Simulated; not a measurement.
Isolated molecules relaxed with PBE0-D4/def2-TZVP; ΔE leaves out vibrations. CCSD(T)/CBS is the MP2 limit (def2-TZVPP, def2-QZVPP) plus CCSD(T) − MP2 in def2-TZVPP, frozen cores. This one scheme is used for every species. Functionals use def2-TZVPP. B3LYP here is the variant with VWN-RPA as its local correlation; programs differ in this. def2 core potentials past Kr. For Te outer-core shells are correlated without core-valence functions, which leaves a few kJ/mol of doubt a bond. Scalar relativity is left out up to krypton.

Reaction (formal exchange of groups at a Te–Si bond): `F[SiH2][TeH]` + `[CH3][ZnH]` → `[CH3][Zn][TeH]` + `F[SiH3]`

| level | ΔE (kJ/mol) | difference from CCSD(T)/CBS |
| --- | --- | --- |
| PBE-D4 | -55.0 | 17.8 |
| revPBE-D4 | -52.7 | 20.1 |
| r2SCAN-D4 | -61.2 | 11.6 |
| B97M-V | -51.2 | 21.6 |
| PBE0-D4 | -62.2 | 10.6 |
| B3LYP-D4 | -64.7 | 8.1 |
| BHLYP-D4 | -72.9 | -0.1 |
| r2SCAN | -61.6 | 11.2 |
| r2SCANh | -63.9 | 8.9 |
| MP2/CBS(def2) | -74.7 | -1.9 |
| CCSD(T)/CBS | -72.8 | 0 |

Largest T1 diagnostic among the species: 0.014.

The D4 term adds +4.3 kJ/mol with B3LYP and +2.1 kJ/mol with PBE0; it sums over pairs of atoms, weighted by their polarisabilities, and B3LYP, whose exchange is more repulsive, gets the larger term. From r2SCAN to r2SCAN0 (25 % exact exchange), in def2-TZVPP and without D4, ΔE moves by −5.8 kJ/mol. At CCSD(T), def2-SVP lies −9.8 kJ/mol from the extrapolated value and def2-TZVPP +5.7 kJ/mol.

Wall-clock times of runs on species here (5 to 7 atoms): revPBE-D4/def2-TZVPP single point (4 runs), 0.5 to 1.4 s each; BHLYP-D4/def2-TZVPP single point (4 runs), 0.65 to 2.5 s each; PBE0-D4/def2-TZVP relaxation (4 runs), 2.8 to 13 s each; PBE0-D4/def2-TZVP vibrational analysis (4 runs), 7.5 to 60 s each. They ran on 2 to 4 threads of Arm Neoverse V2 (where recorded). Some hosts were shared with other jobs. The program was a development build.
